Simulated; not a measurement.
Results of a calculation; reference values are marked as such.
Initial-state core-level shifts of neutral polonium when its valence configuration changes from [Hg] 6p4. Code: a radial shooting solver on a logarithmic mesh with Libxc functionals. Model: Dirac Kohn-Sham, LDA (Slater exchange, Perdew-Wang correlation), spin-unpolarised, spherical densities, finite nucleus; open shells fill j = l - 1/2 first; Fermi nuclear charge, rms radius 5.5628 fm. Shifts are changes of the shell-averaged eigenvalues in eV (positive: less bound); the change of the density at the nucleus, which sets a Mossbauer isomer shift, is in e/bohr^3, on a base of 3.203e+06.

valence                          1s       3d       4s       5p  density at nucleus
[Xe] 4f14 5d10 6s1.5 6p4.5   -1.020   -0.994   -0.996   -0.968              -180.2
[Xe] 4f14 5d9 6s2 6p5        -6.451   -6.639   -6.474   -5.584              +113.8
[Xe] 4f13 5d10 6s2 6p5      -21.758  -25.699  -22.343   -9.282              +395.4
[Xe] 4f13 5d9 6s2 6p6       -28.431  -32.571  -29.003  -14.915              +514.1
[Xe] 4f13.5 5d10 6s2 6p4.5  -10.783  -12.733  -11.103   -4.628              +195.8
[Xe] 4f14 5d10 6p6           -3.945   -3.840   -3.849   -3.729              -761.2
[Xe] 4f14 5d9.5 6s2 6p4.5    -3.216   -3.309   -3.230   -2.800               +56.6
[Xe] 4f14 5d10 6s1 6p5       -2.016   -1.963   -1.968   -1.910              -367.3
[Xe] 4f14 5d9 6s1 6p6        -8.389   -8.524   -8.361   -7.395              -290.4

Cost: 10 timed runs behind this took 0.21 to 0.22 s of wall time each (median 0.22 s), on one thread (processor not recorded).
